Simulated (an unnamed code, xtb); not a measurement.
Stretching the Ge1–H4 bond in GeH4O2 (SMILES [OH][GeH2][OH]) (multiplicity 1 held, fragments rigid). Energies count from the point at 1.534 Å.
Geometry at that point (charge 0, multiplicity 1):
```xyz
7

Ge     0.339    -0.066     0.008
O     -0.429     1.433     0.605
O     -0.907    -1.174    -0.635
H      1.027    -0.638     1.253
H      1.244     0.198    -1.202
H     -0.883     1.924    -0.088
H     -1.541    -1.454     0.033
```

| level | energy at R = 4.908 Å (kcal/mol) | cost |
|---|---|---|
| GFN2-xTB | 90.81 | - |
| R-HF/cc-pVDZ | 176.54 | - |
| U-HF/cc-pVDZ | 72.40 | - |
| R-MP2/cc-pVDZ | 114.47 | - |
| U-MP2/cc-pVDZ | 85.39 | - |
| R-SCS-MP2/cc-pVDZ | 104.69 | - |
| U-SCS-MP2/cc-pVDZ | 87.88 | - |
| R-CCSD/cc-pVDZ | 100.14 | - |
| U-CCSD/cc-pVDZ | 88.37 | - |
| R-CCSD(T)/cc-pVDZ | 79.05 | - |
| U-CCSD(T)/cc-pVDZ | 88.28 | - |
| CASSCF(2,2)/cc-pVDZ | 82.16 | - |
| SC-NEVPT2 on CASSCF(2,2)/cc-pVDZ | 84.63 | ×1 |
| FIC-NEVPT4(SD) on CASSCF(2,2)/cc-pVDZ | 88.14 | ×1 |
| FIC-MRCISD on CASSCF(2,2)/cc-pVDZ | 87.81 | - |
| FIC-MRCISD+Q on CASSCF(2,2)/cc-pVDZ | 88.78 | ×1 |

The rows run from 72.40 (U-HF/cc-pVDZ) to 176.54 kcal/mol (R-HF/cc-pVDZ). In cc-pVDZ the value moves U-HF 72.40, U-MP2 85.39, U-CCSD 88.37, U-CCSD(T) 88.28, a shift of 15.88 from U-HF to U-CCSD(T). At this distance R-CCSD ends too high (100.14) and R-CCSD(T) too low (79.05), against 88.78 from FIC-MRCISD+Q: this is a failure of coupled cluster on a closed-shell reference once the bond is broken, not the bond's true energy.

Restricted levels (R-, RO-) in cc, def2 and unpolarised 6-31G sets keep to the state of the molecule at rest. U- levels take the lowest unrestricted solution at each point, which mixes spins at long bonds. Active spaces are followed from a long bond inwards. Curves can end on different states.

Correlated levels freeze the cores. Filled d and f shells under p-block atoms count as core.

Doubts at one or more of the structures used: a restricted determinant that unrestricted orbitals would lower (R-HF/cc-pVDZ, R-MP2/cc-pVDZ, R-SCS-MP2/cc-pVDZ, R-CCSD/cc-pVDZ, R-CCSD(T)/cc-pVDZ); a spin-contaminated determinant (U-HF/cc-pVDZ, U-MP2/cc-pVDZ, U-SCS-MP2/cc-pVDZ, U-CCSD/cc-pVDZ, U-CCSD(T)/cc-pVDZ); other coupled-cluster roots lie near (R-CCSD/cc-pVDZ, R-CCSD(T)/cc-pVDZ); T1 above 0.05 (R-CCSD/cc-pVDZ, R-CCSD(T)/cc-pVDZ).

Codes used: unnamed code; xtb for the GFN methods. Each number belongs to the level named beside it. The GFN methods have no spin term and hold the electronic entropy of 300 K.

Costs are rough ratios of core time to FIC-NEVPT4(SD) on CASSCF(2,2)/cc-pVDZ (about 6 s over the structures, on one shared machine); a dash marks a level with no comparable run of its own.
